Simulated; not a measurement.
Task: All-electron atom: Cf3+ in [Rn] 5f9. Method: scalar-relativistic Kohn-Sham, PBE, spin-polarised, spherical densities, finite nucleus; open shells are filled with parallel spins first (spin-orbit coupling, left out, can overturn this in heavy ions); Fermi nuclear charge, rms radius 5.84 fm (estimated from 0.836 A^(1/3) + 0.57 fm); computed with a radial shooting solver on a logarithmic mesh with Libxc functionals. Some entries of the table are withheld. Estimate them.

orbital  occ.  eigenvalue (hartree)  <r^2> (bohr^2)  r(max) (bohr)
1s down     1             -4980.111       0.0002180       0.007212
1s up       1             -4980.111       0.0002180       0.007212
2s up       1             -955.3838        0.003227        0.04370
2s down     1             -955.3830        0.003227        0.04370
2p up       3             -775.3223        0.002991        0.03806
2p down     3             -775.3216        0.002991        0.03806
3s up       1             -246.8574         0.02069         0.1242
3s down     1             -246.8327         0.02069         0.1242
3p up       3             -197.5908         0.02278         0.1286
3p down     3             -197.5646         0.02278         0.1286
3d up       5             -158.8554         0.01909         0.1055
3d down     5             -158.8347         0.01908         0.1055
4s up       1             -65.94883         0.09418         0.2757
4s down     1             -65.93324         0.09419         0.2758
4p up       3             -49.89101          0.1119         0.2978
4p down     3             -49.87821          0.1119         0.2978
4d up       5             -35.14418          0.1212         0.3003
4d down     5             -35.12981          0.1211         0.3003
4f up       7             -20.04569          0.1159         0.2576
4f down     7             -20.02233          0.1158         0.2577
5s up       1             -15.88334          0.3888         0.5639
5s down     1             -15.80808          0.3874         0.5632
5p up       3             -10.77905          0.4996         0.6300
5p down     3             -10.68223          0.4976         0.6289
5d up       5              -5.79104          0.6768         0.7040
5d down     5              -5.67740          0.6748         0.7023
6s up       1              -3.15030           1.839          1.180
6s down     1              -3.04981           1.868          1.184
6p up       3              -1.92076           2.828          1.420
6p down     3              -1.84902           2.908          1.432
5f up       7              -1.25465             (1)         0.8647
5f down     2              -1.14417             (2)         0.8638

Result: 
(1) 5f up <r^2> (bohr^2): 1.498
(2) 5f down <r^2> (bohr^2): 1.573

Cost: the run behind this needed 0.36 s on one thread (processor not recorded).
